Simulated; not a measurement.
`CO[Si@@H](N)[Si@H](N)F` → `CO[SiH](N)F` + `N[SiH]`  (silylene formation by 1,1-elimination)

Computed with an electronic-structure code on PBE0-D4/def2-TZVP structures; ΔE is electronic, products minus reactants. CBS: MP2 limit from def2 TZ/QZ plus the TZ coupled-cluster correction, frozen cores. This one scheme is used for every species. Functionals use def2-TZVPP. B3LYP here is the variant with VWN-RPA as its local correlation; programs differ in this. HSE06 is defined as in plane-wave codes. One conformer a species, not always the lowest.

| level | ΔE (kJ/mol) |
| --- | --- |
| B3LYP-D4 | 132.3 |
| PBE0 | 138.0 |
| r2SCANh | 144.2 |
| HSE06 | 137.9 |

Question: What does CCSD(T)/CBS give? (An estimate is asked.)

Answer: The calculation gave: +133.0 kJ/mol. The listed levels differ from it by -0.7, 5.0, 11.2, 4.9 kJ/mol.

Largest T1 diagnostic among the species: 0.015.

At CCSD(T), def2-SVP lies −24.3 kJ/mol from the extrapolated value and def2-TZVPP −7.5 kJ/mol. From PBE to PBE0 (25 % exact exchange), in def2-TZVPP and without D4, ΔE moves by +6.8 kJ/mol.

CCSD(T)/CBS has its own doubt, a few kJ/mol and more with outer-core shells, so smaller differences from it don't rank the levels.

Wall times of runs on species here: PBE0-D4/def2-TZVP vibrational analysis (3 runs), 22 s to 3.7 min each. They ran on 2 to 4 threads of AMD EPYC 7R13 (where recorded), plus one NVIDIA H100 GPU for one of the runs. Some shared hosts and GPUs; development build.
